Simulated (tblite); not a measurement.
Parent: `[CH2:1]=[CH:2][SiH2:3][C:4](=[CH2:5])[O:6][SiH3:7]` with C1–C2–Si3–C4 118°, C2–Si3–C4–C5 -1°, Si3–C4–O6–Si7 179°, C4H10OSi2.

The geometries are computed with GFN2-xTB (gas phase). One conformer each, not checked by frequencies here.

| coordinate of the parent | value |
| --- | --- |
| C1=C2 | 1.324 Å |
| C2–Si3 | 1.883 Å |
| Si3–C4 | 1.896 Å |
| C4=C5 | 1.326 Å |
| C4–O6 | 1.359 Å |
| O6–Si7 | 1.624 Å |
| C1–C2–Si3 | 125.1° |
| C2–Si3–C4 | 109.4° |
| Si3–C4–C5 | 126.7° |
| Si3–C4–O6 | 110.2° |
| C5–C4–O6 | 123.2° |
| C4–O6–Si7 | 133.8° |

How does the shared frame change in `[CH2:1]=[CH:2][Si@@H:3]([C:4](=[CH2:5])[O:6][SiH3:7])[CH:8]([F:9])[F:10]` with C1–C2–Si3–C4 -44°, C2–Si3–C4–C5 -114°, Si3–C4–O6–Si7 -179°, C2–Si3–C8–F9 178°, C5H10F2OSi2? Atoms pair as C1 = C1, C2 = C2, Si3 = Si3, C4 = C4, C5 = C5, O6 = O6, Si7 = Si7 (parent first).

```tsv
parent	relative	value in the relative	change
C1=C2	C1=C2	1.326 Å	+0.002
C2–Si3	C2–Si3	1.886 Å	+0.003
Si3–C4	Si3–C4	1.895 Å	-0.001
C4=C5	C4=C5	1.325 Å	-0.001
C4–O6	C4–O6	1.359 Å	0.000
O6–Si7	O6–Si7	1.630 Å	+0.006
C1–C2–Si3	C1–C2–Si3	124.1°	-1.0
C2–Si3–C4	C2–Si3–C4	111.3°	+1.9
Si3–C4–C5	Si3–C4–C5	127.2°	+0.5
Si3–C4–O6	Si3–C4–O6	109.0°	-1.2
C5–C4–O6	C5–C4–O6	123.8°	+0.6
C4–O6–Si7	C4–O6–Si7	133.5°	-0.3
```

Of the parent's bonds, O6–Si7 changes most (+0.006 Å). Bonds of the relative outside the shared frame: Si3–C8 1.946, C8–F9 1.364, C8–F10 1.364 Å. Point group C1 → C1.

How does the shared frame change in `[CH2:1]=[CH:2][Si@@H:3]([O:4][CH3:5])[C:6](=[CH2:7])[O:8][SiH3:9]` with C1–C2–Si3–O4 158°, C2–Si3–O4–C5 -60°, C2–Si3–C6–C7 -118°, Si3–C6–O8–Si9 -177°, C5H12O2Si2? Atoms pair as C1 = C1, C2 = C2, Si3 = Si3, C4 = C6, C5 = C7, O6 = O8, Si7 = Si9 (parent first).

```json
{"parent": "C1=C2", "relative": "C1=C2", "value in the relative": "1.325 Å", "change": "+0.001"}
{"parent": "C2–Si3", "relative": "C2–Si3", "value in the relative": "1.890 Å", "change": "+0.007"}
{"parent": "Si3–C4", "relative": "Si3–C6", "value in the relative": "1.887 Å", "change": "-0.009"}
{"parent": "C4=C5", "relative": "C6=C7", "value in the relative": "1.325 Å", "change": "-0.001"}
{"parent": "C4–O6", "relative": "C6–O8", "value in the relative": "1.360 Å", "change": "+0.001"}
{"parent": "O6–Si7", "relative": "O8–Si9", "value in the relative": "1.622 Å", "change": "-0.002"}
{"parent": "C1–C2–Si3", "relative": "C1–C2–Si3", "value in the relative": "125.4°", "change": "+0.3"}
{"parent": "C2–Si3–C4", "relative": "C2–Si3–C6", "value in the relative": "109.6°", "change": "+0.2"}
{"parent": "Si3–C4–C5", "relative": "Si3–C6–C7", "value in the relative": "127.3°", "change": "+0.6"}
{"parent": "Si3–C4–O6", "relative": "Si3–C6–O8", "value in the relative": "109.4°", "change": "-0.8"}
{"parent": "C5–C4–O6", "relative": "C7–C6–O8", "value in the relative": "123.4°", "change": "+0.2"}
{"parent": "C4–O6–Si7", "relative": "C6–O8–Si9", "value in the relative": "133.6°", "change": "-0.2"}
```

Of the parent's bonds, Si3–C4 changes most (-0.009 Å). Bonds of the relative outside the shared frame: Si3–O4 1.628, O4–C5 1.397 Å. Point group C1 → C1.

How does the shared frame change in `[CH2:1]=[CH:2][Si@H:3]([F:4])[C:5](=[CH2:6])[O:7][SiH3:8]` with C1–C2–Si3–F4 165°, C2–Si3–C5–C6 117°, Si3–C5–O7–Si8 169°, C4H9FOSi2? Atoms pair as C1 = C1, C2 = C2, Si3 = Si3, C4 = C5, C5 = C6, O6 = O7, Si7 = Si8 (parent first).

| parent | relative | value in the relative | change |
| --- | --- | --- | --- |
| C1=C2 | C1=C2 | 1.325 Å | +0.001 |
| C2–Si3 | C2–Si3 | 1.880 Å | -0.003 |
| Si3–C4 | Si3–C5 | 1.890 Å | -0.006 |
| C4=C5 | C5=C6 | 1.327 Å | +0.001 |
| C4–O6 | C5–O7 | 1.361 Å | +0.002 |
| O6–Si7 | O7–Si8 | 1.625 Å | +0.001 |
| C1–C2–Si3 | C1–C2–Si3 | 124.6° | -0.5 |
| C2–Si3–C4 | C2–Si3–C5 | 110.5° | +1.1 |
| Si3–C4–C5 | Si3–C5–C6 | 125.8° | -0.9 |
| Si3–C4–O6 | Si3–C5–O7 | 111.0° | +0.8 |
| C5–C4–O6 | C6–C5–O7 | 123.2° | 0.0 |
| C4–O6–Si7 | C5–O7–Si8 | 133.7° | -0.1 |

Of the parent's bonds, Si3–C4 changes most (-0.006 Å). Bonds of the relative outside the shared frame: Si3–F4 1.621 Å. Point group C1 → C1.

How does the shared frame change in `[CH2:1]=[CH:2][Si@H:3]([Cl:4])[C:5](=[CH2:6])[O:7][SiH3:8]` with C1–C2–Si3–Cl4 -173°, C2–Si3–C5–C6 119°, Si3–C5–O7–Si8 176°, C4H9ClOSi2? Atoms pair as C1 = C1, C2 = C2, Si3 = Si3, C4 = C5, C5 = C6, O6 = O7, Si7 = Si8 (parent first).

```
   parent   relative  value in the relative  change
    C1=C2      C1=C2                1.325 Å  +0.001
   C2–Si3     C2–Si3                1.886 Å  +0.003
   Si3–C4     Si3–C5                1.897 Å  +0.001
    C4=C5      C5=C6                1.327 Å  +0.001
    C4–O6      C5–O7                1.359 Å   0.000
   O6–Si7     O7–Si8                1.626 Å  +0.002
C1–C2–Si3  C1–C2–Si3                 123.9°    -1.2
C2–Si3–C4  C2–Si3–C5                 108.7°    -0.7
Si3–C4–C5  Si3–C5–C6                 126.9°    +0.2
Si3–C4–O6  Si3–C5–O7                 109.7°    -0.5
 C5–C4–O6   C6–C5–O7                 123.4°    +0.2
C4–O6–Si7  C5–O7–Si8                 133.5°    -0.3
```

No shared bond changes by more than 0.004 Å. Bonds of the relative outside the shared frame: Si3–Cl4 2.025 Å. Point group C1 → C1.

How does the shared frame change in `[CH2:1]=[CH:2][SiH:3]([CH:4]=[CH2:5])[C:6](=[CH2:7])[O:8][SiH3:9]` with C1–C2–Si3–C4 1°, C2–Si3–C4–C5 104°, C2–Si3–C6–C7 -117°, Si3–C6–O8–Si9 -175°, C6H12OSi2? Atoms pair as C1 = C5, C2 = C4, Si3 = Si3, C4 = C6, C5 = C7, O6 = O8, Si7 = Si9 (parent first).

| parent | relative | value in the relative | change |
| --- | --- | --- | --- |
| C1=C2 | C5=C4 | 1.324 Å | 0.000 |
| C2–Si3 | C4–Si3 | 1.885 Å | +0.002 |
| Si3–C4 | Si3–C6 | 1.901 Å | +0.005 |
| C4=C5 | C6=C7 | 1.325 Å | -0.001 |
| C4–O6 | C6–O8 | 1.359 Å | 0.000 |
| O6–Si7 | O8–Si9 | 1.622 Å | -0.002 |
| C1–C2–Si3 | C5–C4–Si3 | 125.2° | +0.1 |
| C2–Si3–C4 | C4–Si3–C6 | 107.4° | -2.0 |
| Si3–C4–C5 | Si3–C6–C7 | 126.8° | +0.1 |
| Si3–C4–O6 | Si3–C6–O8 | 109.8° | -0.4 |
| C5–C4–O6 | C7–C6–O8 | 123.3° | +0.1 |
| C4–O6–Si7 | C6–O8–Si9 | 134.3° | +0.5 |

Of the parent's bonds, Si3–C4 changes most (+0.005 Å). Bonds of the relative outside the shared frame: C1=C2 1.324, C2–Si3 1.889 Å. Point group C1 → C1.

Time and hardware: 6 timed runs behind this (GFN2-xTB geometry optimisation; inputs of 17 to 21 atoms) took 1.4 to 3.5 s of wall time each (median 2.2 s), on one thread of Arm Neoverse N1 or Arm Neoverse V1. The hosts were shared with other jobs.
